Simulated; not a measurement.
Born–Oppenheimer molecular dynamics of CH6O2Sn (10 atoms, charge 0, multiplicity 1). It starts at the highest image of a converged band. Of that band: Neighbouring images differ by up to 1.6 eV, so the band resolves the path poorly. A vibrational analysis at the climbing image gives one clearly imaginary mode, 1198i cm⁻¹: a first-order saddle point.

All numbers below come from RKS B3LYP/def2-SVP.

| Quantity | Value |
| --- | --- |
| ensemble | NVE (velocity Verlet) |
| time step | 0.5 fs |
| steps asked | 200 |
| starting velocities drawn for | 100 K |
| seed | 11220 |

Frames 2.5 fs apart, positions in Å, forces in eV/Å.

Velocities at 45.0 fs (Å/ps):

```
Sn -1.01 0.44 -0.46
H -0.23 0.86 60.69
O 1.79 -1.49 -0.65
H -2.89 1.54 -1.26
C 4.85 0.86 -1.79
H 6.71 20.19 -9.72
H 7.13 -28.15 14.32
H -15.48 12.68 8.52
O 3.14 -2.70 0.86
H -12.76 -3.02 -0.83
```

```xyz
10
Properties=species:S:1:pos:R:3:forces:R:3 time_fs=45.0 energy_less_start_eV=-0.252 T=344
Sn -0.214 0.155 0.614 -4.56 0.31 -0.53
H -1.613 0.411 1.587 0.66 -0.25 1.49
O 1.596 -0.007 0.180 3.39 -0.47 0.03
H 1.705 -0.848 -0.278 0.31 -0.29 -0.09
C -0.887 1.732 -0.609 -0.85 0.63 -0.60
H -0.983 1.385 -1.650 0.07 -0.01 -0.02
H -1.917 1.870 -0.207 0.27 0.16 -0.29
H -0.388 2.706 -0.615 0.23 0.06 0.12
O -1.128 -1.393 -0.305 0.47 0.17 -0.37
H -1.053 -2.261 0.093 0.01 -0.32 0.25
10
Properties=species:S:1:pos:R:3:forces:R:3 time_fs=47.5 energy_less_start_eV=-0.500 T=583
Sn -0.218 0.156 0.613 -4.48 0.27 0.03
H -1.587 0.405 1.774 1.32 -0.29 0.52
O 1.607 -0.012 0.178 2.98 -0.57 0.04
H 1.707 -0.854 -0.285 0.30 -0.18 -0.03
C -0.877 1.736 -0.615 -0.73 0.71 -0.49
H -0.964 1.434 -1.673 0.05 -0.11 0.14
H -1.893 1.806 -0.181 -0.06 0.34 -0.40
H -0.420 2.738 -0.589 0.17 -0.19 0.23
O -1.119 -1.399 -0.303 0.42 -0.08 -0.18
H -1.085 -2.277 0.099 0.02 0.09 0.14
10
Properties=species:S:1:pos:R:3:forces:R:3 time_fs=50.0 energy_less_start_eV=-0.742 T=818
Sn -0.224 0.158 0.612 -3.58 0.13 0.40
H -1.483 0.382 1.993 1.56 -0.28 -0.34
O 1.629 -0.019 0.177 2.24 -0.88 -0.04
H 1.727 -0.869 -0.292 0.21 0.23 0.21
C -0.871 1.743 -0.623 -0.50 0.70 -0.21
H -0.942 1.477 -1.689 0.05 -0.20 0.11
H -1.873 1.762 -0.179 -0.48 0.48 -0.40
H -0.442 2.759 -0.550 0.15 -0.33 0.24
O -1.109 -1.406 -0.303 0.31 -0.35 0.02
H -1.115 -2.287 0.113 0.05 0.49 0.01
10
Properties=species:S:1:pos:R:3:forces:R:3 time_fs=52.5 energy_less_start_eV=-1.020 T=1086
Sn -0.232 0.159 0.611 -2.24 -0.04 0.56
H -1.288 0.342 2.193 1.42 -0.23 -0.95
O 1.659 -0.028 0.176 1.23 -0.44 0.27
H 1.760 -0.874 -0.288 0.18 -0.03 0.06
C -0.868 1.754 -0.632 -0.77 0.37 0.30
H -0.917 1.509 -1.699 0.09 -0.22 -0.03
H -1.879 1.746 -0.201 -0.42 0.51 -0.48
H -0.454 2.762 -0.497 0.25 -0.14 0.17
O -1.098 -1.414 -0.302 0.22 0.26 -0.18
H -1.142 -2.273 0.129 0.04 -0.03 0.28
10
Properties=species:S:1:pos:R:3:forces:R:3 time_fs=55.0 energy_less_start_eV=-1.310 T=1367
Sn -0.240 0.160 0.610 -0.77 -0.18 0.53
H -1.010 0.289 2.337 1.00 -0.16 -1.26
O 1.694 -0.040 0.175 0.25 0.04 0.55
H 1.803 -0.880 -0.282 0.13 -0.31 -0.10
C -0.868 1.766 -0.640 -1.21 0.03 0.64
H -0.886 1.527 -1.709 0.19 -0.13 0.00
H -1.909 1.761 -0.252 -0.04 0.46 -0.54
H -0.451 2.756 -0.434 0.29 0.00 0.02
O -1.085 -1.421 -0.302 0.12 0.37 -0.16
H -1.167 -2.259 0.161 0.03 -0.12 0.31
10
Properties=species:S:1:pos:R:3:forces:R:3 time_fs=57.5 energy_less_start_eV=-1.543 T=1591
Sn -0.250 0.162 0.609 0.64 -0.30 0.30
H -0.673 0.225 2.408 0.41 -0.08 -1.23
O 1.729 -0.051 0.177 -0.46 -0.19 0.37
H 1.854 -0.901 -0.279 -0.02 0.14 0.11
C -0.874 1.779 -0.645 -1.20 0.04 0.65
H -0.843 1.538 -1.719 0.31 0.00 0.19
H -1.942 1.802 -0.334 0.13 0.36 -0.38
H -0.432 2.749 -0.371 0.16 -0.16 -0.21
O -1.073 -1.427 -0.302 -0.08 -0.24 0.27
H -1.190 -2.248 0.209 0.11 0.43 -0.07
10
Properties=species:S:1:pos:R:3:forces:R:3 time_fs=60.0 energy_less_start_eV=-1.610 T=1656
Sn -0.259 0.163 0.609 1.82 -0.38 -0.10
H -0.311 0.157 2.407 -0.21 0.01 -0.89
O 1.764 -0.064 0.180 -1.01 -0.11 0.27
H 1.904 -0.916 -0.270 -0.12 0.25 0.11
C -0.886 1.792 -0.646 -0.79 0.10 0.55
H -0.782 1.549 -1.717 0.37 0.05 0.27
H -1.969 1.865 -0.438 0.04 0.23 -0.10
H -0.404 2.733 -0.320 0.01 -0.25 -0.37
O -1.060 -1.433 -0.301 -0.18 -0.12 0.32
H -1.206 -2.216 0.255 0.08 0.21 -0.07
10
Properties=species:S:1:pos:R:3:forces:R:3 time_fs=62.5 energy_less_start_eV=-1.453 T=1505
Sn -0.267 0.164 0.609 2.67 -0.41 -0.42
H 0.039 0.090 2.352 -0.76 0.11 -0.50
O 1.794 -0.076 0.184 -1.46 0.47 0.38
H 1.947 -0.919 -0.257 -0.09 -0.19 -0.20
C -0.902 1.806 -0.645 -0.49 -0.03 0.38
H -0.700 1.562 -1.700 0.31 -0.02 0.23
H -1.992 1.942 -0.549 0.08 0.09 0.11
H -0.375 2.703 -0.289 -0.03 0.01 -0.29
O -1.048 -1.440 -0.300 -0.18 0.28 0.14
H -1.219 -2.172 0.298 -0.04 -0.32 0.17
10
Properties=species:S:1:pos:R:3:forces:R:3 time_fs=65.0 energy_less_start_eV=-1.104 T=1167
Sn -0.273 0.165 0.608 3.17 -0.40 -0.47
H 0.344 0.030 2.267 -1.20 0.20 -0.26
O 1.819 -0.087 0.189 -1.59 0.43 0.13
H 1.984 -0.930 -0.253 -0.14 -0.04 -0.21
C -0.921 1.819 -0.642 -0.22 -0.12 0.07
H -0.600 1.574 -1.669 0.06 -0.10 0.23
H -2.009 2.024 -0.653 0.31 -0.09 0.24
H -0.347 2.675 -0.275 -0.07 0.31 -0.07
O -1.037 -1.446 -0.297 -0.35 -0.13 0.53
H -1.232 -2.144 0.348 0.02 -0.06 -0.20
10
Properties=species:S:1:pos:R:3:forces:R:3 time_fs=67.5 energy_less_start_eV=-0.676 T=754
Sn -0.279 0.165 0.607 3.27 -0.32 -0.41
H 0.579 -0.019 2.166 -1.46 0.26 -0.08
O 1.838 -0.096 0.195 -1.49 0.07 -0.24
H 2.012 -0.941 -0.262 -0.23 0.38 -0.03
C -0.941 1.832 -0.638 0.59 0.02 -0.13
H -0.497 1.579 -1.625 -0.31 -0.13 0.23
H -2.009 2.100 -0.744 0.31 -0.26 0.30
H -0.326 2.662 -0.265 -0.30 0.28 0.06
O -1.028 -1.452 -0.293 -0.46 -0.38 0.78
H -1.244 -2.119 0.387 0.07 0.07 -0.46
10
Properties=species:S:1:pos:R:3:forces:R:3 time_fs=70.0 energy_less_start_eV=-0.323 T=412
Sn -0.282 0.165 0.606 2.99 -0.18 -0.42
H 0.727 -0.052 2.061 -1.46 0.25 0.15
O 1.851 -0.105 0.200 -1.47 0.37 -0.22
H 2.027 -0.934 -0.273 -0.15 0.11 -0.18
C -0.957 1.845 -0.635 1.58 0.12 -0.01
H -0.412 1.577 -1.567 -0.57 -0.11 0.02
H -1.992 2.162 -0.817 0.00 -0.34 0.26
H -0.321 2.667 -0.252 -0.51 0.14 0.11
O -1.019 -1.460 -0.286 -0.33 0.04 0.32
H -1.253 -2.095 0.402 -0.08 -0.39 -0.05
10
Properties=species:S:1:pos:R:3:forces:R:3 time_fs=72.5 energy_less_start_eV=-0.117 T=213
Sn -0.284 0.166 0.605 2.48 -0.03 -0.58
H 0.790 -0.070 1.965 -1.21 0.19 0.55
O 1.859 -0.113 0.204 -1.44 0.62 -0.17
H 2.034 -0.919 -0.295 -0.06 -0.14 -0.31
C -0.966 1.858 -0.632 1.79 0.02 0.28
H -0.360 1.569 -1.509 -0.53 -0.05 -0.36
H -1.975 2.203 -0.875 -0.20 -0.45 0.20
H -0.346 2.680 -0.232 -0.42 0.19 0.18
O -1.012 -1.468 -0.278 -0.31 0.07 0.20
H -1.266 -2.091 0.412 -0.09 -0.42 0.01
```

Of the whole run (100 fs, mean temperature of the second half 1035 K): The conserved energy stayed within 0.093 meV per atom of its start (net change -0.052 meV per atom), so the integration is sound. The kinetic energy rose, since the run started high on the potential surface and went downhill. A run of 0.1 ps of so small a system gives no equilibrium averages. The orbitals stay closed-shell, which can raise the energy where a bond breaks towards radicals; this wasn't checked here.

Run time: 9.4 min on 2 threads of Arm Neoverse V1, with other jobs on the host, peak memory 0.21 GiB.
